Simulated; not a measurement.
`F[Si]1([SiH3])CC1` → `F[SiH]1CC1` + `[SiH2]` at 298.15 K and 1 bar (silylene loss).

Computed with an electronic-structure code on PBE0-D4/def2-TZVP structures; ΔE is electronic, products minus reactants. CCSD(T)/CBS is the MP2 limit (def2-TZVPP, def2-QZVPP) plus CCSD(T) − MP2 in def2-TZVPP, frozen cores. This one scheme is used for every species.

```tsv
species	CCSD(T)/CBS energy (Eh)	H − E (kJ/mol)	S (J/(mol·K))
`F[Si]1([SiH3])CC1`	-758.28851	236.6	356.7
`F[SiH]1CC1`	-468.00632	184.6	293.7
`[SiH2]`	-290.19011	40.6	207.5
```

H − E and S are ideal-gas, rigid-rotor, harmonic terms from PBE0-D4/def2-TZVP. 1 Eh = 2625.50 kJ/mol, R = 8.31446 J/(mol·K).

Q: By hand: ΔE, ΔH, ΔS and ΔG.

A: ΔE = (-468.00632) + (-290.19011) − (-758.28851) = 0.09208 Eh = 241.8 kJ/mol. Δ(H − E) = 184.6 + 40.6 − 236.6 = -11.4, so ΔH = 230.4 kJ/mol. ΔS = 293.7 + 207.5 − 356.7 = 144.5 J/(mol·K). ΔG = 230.4 − 298.15 × (144.5)/1000 = 187.3 kJ/mol.

Q: By hand: the equilibrium constant, and the temperature at which ΔG would vanish if ΔH and ΔS stayed fixed.

A: log₁₀ K = −ΔG/(RT ln 10) = -32.8. ΔG = 0 at ΔH/ΔS = 1594 K.

The number of gas molecules changes by +1, which sets the sign of ΔS. A doubt of 5 kJ/mol in ΔE shifts log₁₀ K by 0.9 here. These are equilibria of isolated gas molecules and say nothing of rates. Largest T1 diagnostic: 0.014 (customary marks: 0.02 for closed shells, 0.045 for open ones).

Wall times of runs on species here (3 to 12 atoms): CCSD(T)/def2-QZVPP single point, 2.1 s on 2 threads; PBE0-D4/def2-TZVP vibrational analysis (3 runs), 0.9 s to 3.7 min each on 2 to 4 threads. They ran on Arm Neoverse V1 or Intel Xeon Platinum 8259CL (where recorded). Some hosts were shared with other jobs. The program was a development build.
